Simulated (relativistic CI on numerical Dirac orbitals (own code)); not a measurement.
# Energy levels of Ds CV

Calculated at this level of theory: Dirac-Coulomb-Breit CI, orbitals from a KLI potential per configuration, QED by a radiative potential, unscaled Slater integrals (own radial code, finite nucleus).

Configurations in the expansion (outside the closed core 1s2): 2s2 2p2, 2s 2p3, 2p4, 2s2 2p 3s, 2s2 2p 3p, 2s2 2p 3d, 2p3 3s, 2p3 3p, 2s 2p2 3s, 2p3 3d, 2s 2p2 3p, 2s2 2p 4s, 2s2 2p 4p, 2s2 3s2, 2s 2p2 3d, 2s2 2p 4d, 2s2 2p 4f, 2s2 3s 3p, 2s2 3s 3d, 2s2 2p 5s, 2s2 3p2, 2s2 2p 5p, 2s2 2p 5d, 2s2 2p 5f, 2s2 2p 5g, 2s2 3p 3d, 2s2 3d2, 2s 2p 3s2, 2s 2p2 4s, 2s 2p2 4p, 2s 2p 3s 3p, 2s 2p2 4d, 2s 2p2 4f, 2s 2p 3s 3d, 2s 2p 3p2, 2s 2p 3p 3d. Levels of other configurations are missing.

```tsv
No.	Configuration	Term	J	E (eV)	%	Lifetime (s)	jj configuration (%)
41	2s2 2p 4s	3P°	0	38590.6	100	7.00e-16	2p1/2 4s (100)
42	2s2 2p 4p	3D	1	38649.0	74	1.18e-15	2p1/2 4p1/2 (100)
43	2s2 2p 4p	3P	0	38691.1	67	1.20e-15	2p1/2 4p1/2 (100)
44	2s 2p2 4s	5P	1	39118.6	38	7.01e-16	2s 2p1/2^2 4s (100)
45	2s 2p2 4s	3P	0	39147.5	67	7.44e-16	2s 2p1/2^2 4s (100)
46	2s 2p2 4p	3P°	1	39185.4	33	4.41e-16	2s 2p1/2^2 4p1/2 (100)
47	2s 2p2 4p	3P°	0	39189.0	55	1.20e-15	2s 2p1/2^2 4p1/2 (100)
48	2s2 2p 3s	3P°	2	39209.5	99	6.87e-16	2p3/2 3s (99)
49	2s2 2p 3s	1P°	1	39227.0	66	3.52e-16	2p3/2 3s (99)
50	2s2 2p 3p	3D	2	39398.7	48	1.08e-14	2p3/2 3p1/2 (97)
51	2s2 2p 3p	3P	1	39401.1	49	9.95e-15	2p3/2 3p1/2 (97)
52	2s 2p2 3s	5P	2	39563.2	83	8.13e-16	2s 2p1/2 2p3/2 3s (99)
53	2s 2p2 3s	3D	3	39596.3	66	7.16e-16	2s 2p1/2 2p3/2 3s (100)
54	2s 2p2 3s	3P	1	39620.0	59	3.64e-16	2s 2p1/2 2p3/2 3s (97)
55	2s 2p2 3s	3D	2	39652.5	38	3.76e-16	2s 2p1/2 2p3/2 3s (99)
56	2s 2p2 3p	5P°	1	39722.5	39	7.17e-16	2s 2p1/2 2p3/2 3p1/2 (100)
57	2s 2p2 3p	5D°	2	39730.4	43	4.23e-16	2s 2p1/2 2p3/2 3p1/2 (100)
58	2s 2p2 3p	3D°	3	39750.9	32	2.86e-16	2s 2p1/2 2p3/2 3p1/2 (100)
59	2s 2p2 3s	3D	1	39763.4	51	2.74e-16	2s 2p1/2 2p3/2 3s (100)
60	2s 2p2 3s	3P	0	39768.2	100	2.66e-16	2s 2p1/2 2p3/2 3s (100)
61	2s 2p2 3s	1D	2	39788.0	42	4.54e-16	2s 2p1/2 2p3/2 3s (99)
62	2s 2p2 3s	3P	1	39793.1	77	4.88e-16	2s 2p1/2 2p3/2 3s (99)
63	2s 2p2 3p	3P°	2	39864.5	43	3.17e-16	2s 2p1/2 2p3/2 3p1/2 (99)
64	2s2 2p 4p	3D	2	39901.9	50	4.18e-15	2p1/2 4p3/2 (99)
65	2s2 2p 4p	3P	1	39903.2	49	4.36e-15	2p1/2 4p3/2 (99)
66	2s 2p2 3p	3F°	2	39903.5	39	3.17e-16	2s 2p1/2 2p3/2 3p1/2 (94)
67	2s 2p2 3p	3D°	1	39905.8	57	2.26e-16	2s 2p1/2 2p3/2 3p1/2 (98)
68	2s 2p2 3p	3P°	0	39908.6	50	2.23e-16	2s 2p1/2 2p3/2 3p1/2 (100)
69	2s2 2p 4d	3F°	2	39939.3	70	2.22e-15	2p1/2 4d3/2 (94)
70	2s2 2p 4d	3D°	1	39948.5	49	1.78e-16	2p1/2 4d3/2 (98)
```

Energies count from the lowest computed level; ° marks odd parity; lifetimes are radiative, by E1, M1, E2, M2 decay to levels of this space only. Filled j subshells are mostly left out of the jj labels.

The mean weight of the leading LS term, summed over parents, in these 30 levels is 58 %, and that of the leading jj configuration (from the same eigenvectors) 99 %, so jj coupling describes them better and the LS labels are nominal.

At this charge energies of transitions that change n are usually good to better than 1 %, and those within a shell (Δn = 0) to a few per cent.

LS names give the leading component of a level, which can be under half, so a name can repeat, a term be missing and a line seem to break the LS rules.

Cost: the run behind this took 3.6 s of wall time on one thread (processor not recorded).
